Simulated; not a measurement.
Two members of one family (Series [CuL2]+), computed with an electronic-structure code in the gas phase. The two geometries come from different levels. Names give formal oxidation states. The structures are stationary points that may keep the symmetry of their start.

First: [Cu(CO)2]+ (singlet, charge 1, B3LYP-D4/def2-SVP geometry).

```xyz
5

Cu    0.002    0.000   -0.001
C    -0.790    1.194   -1.298
O    -1.250    1.886   -2.049
C     0.791   -1.195    1.298
O     1.248   -1.886    2.051
```

```
              level  HOMO (eV)  LUMO (eV)  gap (eV)
    PBE-D4/def2-SVP     -12.82      -8.82      3.99
r2SCAN-D4/def2-TZVP     -13.04      -8.73      4.30
   PBE0-D4/def2-SVP     -14.47      -7.71      6.76
 HSE06-D4/def2-TZVP     -14.13      -8.18      5.95
  LC-ωPBE/def2-TZVP     -17.26      -5.38     11.89
```

Metal–donor distances: 2 × C 1.93 Å.

Second: [Cu(H2O)2]+ (singlet, charge 1, PBE0-D4/def2-TZVP geometry).

```xyz
7

Cu    0.001   -0.002   -0.001
O    -0.895   -1.165    1.216
H    -1.033   -2.104    1.058
H    -1.539   -0.869    1.868
O     0.898    1.156   -1.221
H     1.605    0.874   -1.811
H     0.963    2.110   -1.109
```

Task: What does the change do? Estimate second minus first.

Result: 
```json
{"level": "PBE-D4/def2-SVP", "Δ HOMO (eV)": "2.62", "Δ LUMO (eV)": "2.39", "Δ gap (eV)": "-0.23"}
{"level": "r2SCAN-D4/def2-TZVP", "Δ HOMO (eV)": "2.29", "Δ LUMO (eV)": "2.35", "Δ gap (eV)": "0.06"}
{"level": "PBE0-D4/def2-SVP", "Δ HOMO (eV)": "2.51", "Δ LUMO (eV)": "2.30", "Δ gap (eV)": "-0.21"}
{"level": "HSE06-D4/def2-TZVP", "Δ HOMO (eV)": "2.18", "Δ LUMO (eV)": "2.05", "Δ gap (eV)": "-0.13"}
{"level": "LC-ωPBE/def2-TZVP", "Δ HOMO (eV)": "2.05", "Δ LUMO (eV)": "1.88", "Δ gap (eV)": "-0.17"}
```

Metal–donor distances: 2 × O 1.91 Å.

Cost: 20 timed runs behind this (inputs of 5 to 7 atoms) took 0.6 to 49 s of wall time each (median 1.8 s), on 4 threads of Arm Neoverse V1. For example: PBE-D4/def2-SVP single point (2 runs, 5 to 7 atoms), 0.6 to 0.7 s each; LC-wPBE/def2-TZVP single point (2 runs, 5 to 7 atoms), 1.1 to 1.5 s each; r2SCAN-D4/def2-TZVP single point (8 runs, 5 to 7 atoms), 1.8 to 49 s each; PBE0-D4/def2-TZVP relaxation (7 atoms), 6 s. This isn't a like-for-like benchmark. The hosts were shared, and the program was a development build.
